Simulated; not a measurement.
Isolated molecules relaxed with PBE0-D4/def2-TZVP; ΔE leaves out vibrations. CBS: MP2 limit from def2 TZ/QZ plus the TZ coupled-cluster correction, frozen cores. This one scheme is used for every species. DFT in def2-TZVPP. B3LYP here is the variant with VWN-RPA as its local correlation; programs differ in this. For Se outer-core shells are correlated without core-valence functions, which leaves a few kJ/mol of doubt a bond. Scalar relativity is left out up to krypton. Each species was taken in one conformer, which may not be the lowest.

Consider the formal exchange of groups at a B–Se bond: `CB(Cl)[SeH]` + `C=C` → `C=CB(C)Cl` + H₂Se.

```
          level  ΔE (eV)
       B3LYP-D4     0.47
         revPBE     0.54
         r2SCAN     0.51
   MP2/def2-SVP     0.48
 MP2/def2-TZVPP     0.55
CCSD/def2-TZVPP     0.50
  HF/def2-QZVPP     0.41
  MP2/CBS(def2)     0.57
```

(1) What does CCSD(T)/CBS give? (Best estimate.)

Largest T1 diagnostic among the species: 0.011.

## Answers

(1) The program gave: +0.53 eV. The listed levels differ from it by -0.06, 0.01, -0.02, -0.05, 0.02, -0.03, -0.12, 0.04 eV.

In def2-TZVPP, CCSD(T) changes the Hartree–Fock value by +0.09 eV (the triples alone add +0.01 eV) and MP2 changes it by +0.13 eV. Leaving LDA and LC-ωPBE aside and taking each functional with its dispersion term where it has one, the values, not all of them listed here, spread over 0.08 eV, from CAM-B3LYP-D4 to PBE-D4. LDA lies −0.05 eV from PBE without D4. At CCSD(T), def2-SVP lies −0.07 eV from the extrapolated value and def2-TZVPP −0.02 eV.

CCSD(T)/CBS has its own doubt, a few kJ/mol and more with outer-core shells, so smaller differences from it don't rank the levels.

Wall-clock times of runs on species here (3 to 11 atoms): PBE-D4/def2-TZVPP single point (4 runs), 0.65 to 2.1 s each; CAM-B3LYP-D4/def2-TZVPP single point (4 runs), 0.75 to 3 s each; PBE0-D4/def2-TZVP relaxation (4 runs), 2.9 to 82 s each; PBE0-D4/def2-TZVP vibrational analysis (4 runs), 4.5 s to 2 min each. They ran on 2 to 4 threads of various AMD EPYC and Arm Neoverse processors. The hosts were shared, and the program was a development build.
